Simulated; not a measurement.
Values are calculated unless marked as measured or tabulated.
Kinetic energies: the exact non-interacting value of the Kohn-Sham orbitals and orbital-free approximations, as 100 (|E| - |E exact|)/|E exact|, negative where the magnitude is too small. Species: Mg2+ [Ne]; Re [Xe] 4f14 5d5 6s2; As3+ [Ar] 3d10 4s2; Ac+ [Rn] 7s2; S+ [Ne] 3s2 3p3. Level of theory: non-relativistic Kohn-Sham, exchange-only LDA, spin-polarised, spherical densities, point nucleus (a radial shooting solver on a logarithmic mesh with Libxc functionals). Every spin shell is full or empty, so the densities are truly spherical. Functionals are evaluated on that one density, not self-consistently.

functional	Mg2+	Re	As3+	Ac+	S+
exact (hartree)	197.471	15772.7	2227.67	23707.0	395.195
Thomas-Fermi	-7.94	-4.75	-6.11	-4.45	-7.28
von Weizsacker	-33.51	-63.82	-52.21	-65.87	-39.29
TF + vW	+58.55	+31.43	+41.68	+29.69	+53.44
TF + vW/9	-0.55	-0.73	-0.80	-0.65	-0.53
APBEK	+0.19	+0.01	+0.04	+0.06	+0.29
revAPBEK	+0.61	+0.15	+0.27	+0.19	+0.65
Perdew 92	-0.54	-0.72	-0.79	-0.65	-0.52
Thakkar	-0.05	-0.80	-0.52	-0.80	-0.05
Pearson	-2.01	-0.89	-1.18	-0.79	-1.55
LKT	+34.32	+16.27	+22.52	+15.28	+30.58
DePristo-Kress	-0.04	-0.23	-0.14	-0.19	+0.06
Ernzerhof	+0.29	-0.51	-0.44	-0.46	+0.09

Run times: 5 timed runs behind this needed 0.1 to 0.35 s of wall time each (median 0.18 s), on one thread (processor not recorded).
